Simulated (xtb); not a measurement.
xtb input (GFN2-xTB):

```bash
xtb mol.xyz --gfn 2 --ohess tight --chrg -1 --uhf 0
```
mol.xyz:
```
12

C     -1.77163407    -0.10500057    -0.00723414
C     -0.31684524     0.41533566    -0.11689686
C      0.72142832    -0.58043356     0.31683125
C      2.13913387    -0.05814210     0.25243210
O      2.37768686     1.13484845    -0.16316591
H     -1.88428047    -1.01951370    -0.61634661
H     -2.48738408     0.63418204    -0.32498165
H     -2.00504519    -0.38298538     1.02548063
H     -0.23227613     1.37273802     0.52112326
H     -0.13595973     0.72155930    -1.11175792
H      0.69484060    -1.47434824    -0.30712029
H      2.92305980    -0.77342610     0.57567756
```

Output:

```
           -------------------------------------------------
          |                Calculation Setup                |
           -------------------------------------------------

           -------------------------------------------------
          |                 G F N 2 - x T B                 |
           -------------------------------------------------

        Reference                      10.1021/acs.jctc.8b01176
      * Hamiltonian:
        H0-scaling (s, p, d)           1.850000    2.230000    2.230000
        zeta-weighting                 0.500000
      * Dispersion:
        s8                             2.700000
        a1                             0.520000
        a2                             5.000000
        s9                             5.000000
      * Repulsion:
        kExp                           1.500000    1.000000
        rExp                           1.000000
      * Coulomb:
        alpha                          2.000000
        third order                    shell-resolved
        anisotropic                    true
        a3                             3.000000
        a5                             4.000000
        cn-shift                       1.200000
        cn-exp                         4.000000
        max-rad                        5.000000

          ...................................................
          :                      SETUP                      :
          :.................................................:
          :  # basis functions                  27          :
          :  # atomic orbitals                  27          :
          :  # shells                           17          :
          :  # electrons                        30          :
          :  max. iterations                   250          :
          :  Hamiltonian                  GFN2-xTB          :
          :  restarted?                      false          :
          :  GBSA solvation                  false          :
          :  PC potential                    false          :
          :  electronic temp.          300.0000000     K    :
          :  accuracy                    1.0000000          :
          :  -> integral cutoff          0.2500000E+02      :
          :  -> integral neglect         0.1000000E-07      :
          :  -> SCF convergence          0.1000000E-05 Eh   :
          :  -> wf. convergence          0.1000000E-03 e    :
          :  Broyden damping             0.4000000          :
          :  net charge                         -1          :
          :  unpaired electrons                  0          :
          ...................................................

 iter      E             dE          RMSdq      gap      omega  full diag
   1    -16.3888137 -0.163888E+02  0.474E+00    3.31       0.0  T
   2    -16.4489161 -0.601024E-01  0.251E+00    2.42       1.0  T
   3    -16.4625220 -0.136059E-01  0.211E+00    3.37       1.0  T
   4    -16.4904414 -0.279194E-01  0.805E-01    2.81       1.0  T
   5    -16.4904819 -0.404346E-04  0.161E-01    2.75       1.0  T
   6    -16.4906329 -0.151091E-03  0.654E-02    2.78       1.0  T
[...]
     2   6 C        9   1 H                                       1.0924568
     2   6 C       10   1 H                                       1.1052223
     3   6 C       11   1 H                                       1.0868678 (min)

 * 2 distinct bonds (by element types)

   Z      Z             #   av. dist./Å        max./Å        min./Å
   1 H    6 C           6     1.0929563     1.1052223     1.0868678
   6 C    6 C           2     1.4472274     1.5358419     1.3586128

           -------------------------------------------------
          |               Frequency Printout                |
           -------------------------------------------------
 projected vibrational frequencies (cm⁻¹)
eigval :       -0.00    -0.00     0.00     0.00     0.00     0.00
eigval :       67.99   185.81   239.94   269.59   445.67   653.80
eigval :      677.71   817.94   891.57   910.04  1039.91  1069.28
eigval :     1088.55  1189.83  1251.84  1314.49  1387.75  1388.84
eigval :     1419.74  1484.31  1512.80  1519.62  1712.56  2387.51
eigval :     2778.25  2937.74  2960.16  2969.15  2985.66  3019.08
 reduced masses (amu)
   1: 10.82   2: 10.98   3: 13.11   4: 10.05   5: 12.73   6:  9.55   7:  9.55   8:  6.03
   9:  6.91  10:  8.07  11:  9.75  12:  2.70  13:  9.75  14:  4.09  15:  4.57  16:  6.26
  17:  9.69  18:  5.11  19:  6.48  20:  6.11  21:  3.30  22:  4.01  23:  3.44  24:  4.80
  25:  6.48  26:  2.00  27:  1.58  28:  1.63  29: 11.81  30:  1.63  31:  1.70  32:  1.77
  33:  1.77  34:  1.67  35:  1.76  36:  1.63
 IR intensities (km·mol⁻¹)
   1:  6.80   2:  7.72   3: 17.53   4:  0.20   5: 16.17   6:  5.87   7:  3.06   8:  5.10
   9:  5.30  10:  7.54  11: 14.51  12:  1.39  13:  9.70  14:  9.43  15: 29.55  16:  5.85
  17:  7.43  18:  3.23  19: 13.67  20: 39.05  21:  3.53  22: 55.22  23:  9.30  24: 31.66
  25: 58.74  26:  3.40  27:  1.22  28:  0.70  29:565.99  30:697.64  31:216.05  32:145.48
  33:146.97  34: 25.93  35:179.07  36: 54.77
 Raman intensities (Ä⁴*amu⁻¹)
   1:  0.00   2:  0.00   3:  0.00   4:  0.00   5:  0.00   6:  0.00   7:  0.00   8:  0.00
   9:  0.00  10:  0.00  11:  0.00  12:  0.00  13:  0.00  14:  0.00  15:  0.00  16:  0.00
  17:  0.00  18:  0.00  19:  0.00  20:  0.00  21:  0.00  22:  0.00  23:  0.00  24:  0.00
  25:  0.00  26:  0.00  27:  0.00  28:  0.00  29:  0.00  30:  0.00  31:  0.00  32:  0.00
  33:  0.00  34:  0.00  35:  0.00  36:  0.00
 output can be read by thermo (or use thermo option).
 writing <g98.out> molden fake output.
 recommended (thermochemical) frequency scaling factor: 1.0
           -------------------------------------------------
          |             Thermodynamic Functions             |
Molecule has no symmetry elements
It seems to be the C1 point group
           -------------------------------------------------

c1  symmetry found (for desy threshold:  0.10E+00) used in thermo

          ...................................................
          :                      SETUP                      :
          :.................................................:
          :  # frequencies                          30      :
          :  # imaginary freq.                       0      :
          :  linear?                             false      :
          :  only rotor calc.                    false      :
          :  symmetry                               c1      :
          :  rotational number                       1      :
          :  scaling factor                  1.0000000      :
          :  rotor cutoff                   50.0000000 cm⁻¹ :
          :  imag. cutoff                  -20.0000000 cm⁻¹ :
          :.................................................:

    mode    ω/cm⁻¹     T·S(HO)/kcal·mol⁻¹    T·S(FR)/kcal·mol⁻¹   T·S(vib)
   ------------------------------------------------------------------------
       1     67.99    -1.25542 ( 77.37%)    -0.96498 ( 22.63%)    -1.18969
       2    185.81    -0.67657 ( 99.48%)    -0.66748 (  0.52%)    -0.67652
       3    239.94    -0.53766 ( 99.81%)    -0.59179 (  0.19%)    -0.53776
       4    269.59    -0.47670 ( 99.88%)    -0.55729 (  0.12%)    -0.47679
   ------------------------------------------------------------------------

   temp. (K)  partition function   enthalpy   heat capacity  entropy
                                   cal/mol     cal/K/mol   cal/K/mol   J/K/mol
 298.15  VIB   16.0                 2015.027     13.931     12.054
         ROT  0.916E+05              888.752      2.981     25.686
         INT  0.147E+07             2903.780     16.912     37.741
         TR   0.580E+27             1481.254      4.968     38.684
         TOT                        4385.0335    21.8797    76.4246   319.7607

       T/K    H(0)-H(T)+PV         H(T)/Eh          T*S/Eh         G(T)/Eh
   ------------------------------------------------------------------------
    298.15    0.698800E-02    0.103986E+00    0.363118E-01    0.676741E-01
   ------------------------------------------------------------------------

         :::::::::::::::::::::::::::::::::::::::::::::::::::::
         ::                  THERMODYNAMIC                  ::
         :::::::::::::::::::::::::::::::::::::::::::::::::::::
         :: total free energy         -16.287435149768 Eh   ::
         ::.................................................::
         :: total energy              -16.355109235329 Eh   ::
         :: zero point energy           0.096997905860 Eh   ::
         :: G(RRHO) w/o ZPVE           -0.029323820299 Eh   ::
         :: G(RRHO) contrib.            0.067674085561 Eh   ::
         :::::::::::::::::::::::::::::::::::::::::::::::::::::

optimized geometry written to: xtbopt.xyz

           -------------------------------------------------
          | TOTAL ENERGY              -16.355109235329 Eh   |
          | TOTAL ENTHALPY            -16.251123333748 Eh   |
          | TOTAL FREE ENERGY         -16.287435149768 Eh   |
          | GRADIENT NORM               0.000216950550 Eh/α |
          | HOMO-LUMO GAP               4.681042688513 eV   |
           -------------------------------------------------

------------------------------------------------------------------------
------------------------------------------------------------------------
 total:
 SCF:
 ANC optimizer:
 analytical hessian:
Note: The following floating-point exceptions are signalling: IEEE_UNDERFLOW_FLAG IEEE_DENORMAL
normal termination of xtb
```

It need not be the lowest isomer of its formula. Whether it binds its extra electron was not tested at this geometry.
